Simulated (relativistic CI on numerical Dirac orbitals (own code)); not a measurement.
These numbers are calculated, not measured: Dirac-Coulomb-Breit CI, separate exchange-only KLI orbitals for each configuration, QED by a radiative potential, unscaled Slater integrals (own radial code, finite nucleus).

The strongest absorption lines from the ground level of an ion, among the configurations computed and to levels below about 85.2 eV (vacuum wavelength in Å, gf): 145.48 (17), 145.59 (3.3), 146.80 (0.88), 150.68 (0.45), 157.89 (0.89), 158.62 (2.6), 240.21 (0.53), 250.77 (1.4).

**Question.** Which ion is it?
A. Fl11+
B. Lv13+
C. Lv15+
D. Cn9+

**Answer.** B. Lv13+ has 103 electrons and the ground level 6p6 6d3 4F_3/2; the strongest line goes to 6p6 6d2 6f 4G°_5/2. The pattern of lines fixes the number of electrons, and along that sequence the line energies rise steadily with the charge (about as its square where n changes within one kind of shell, about linearly where n is kept but much faster in heavy ions where fine structure, which grows about as Z⁴, sets the gap, and irregularly where shells cross), which fixes Z. Configurations outside the model, such as inner-shell arrays, can give stronger lines. At this charge energies of transitions that change n are usually good to better than 1 %, and those within a shell (Δn = 0) to a few per cent. Terms inside the open d or f shell come out 10 to 20 % too wide with unscaled integrals. Levels and lines within the n = 5 or 6 shells can be off by up to 10 % or somewhat more, and those that change n by about 2 %, since core polarisation is missing.

LS names give the leading component of a level, which can be under half, so a name can repeat, a term be missing and a line seem to break the LS rules.

Cost: the calculation behind this needed 9.1 s of wall time on one thread of Arm Neoverse N1. The host was shared, so the time is rough.
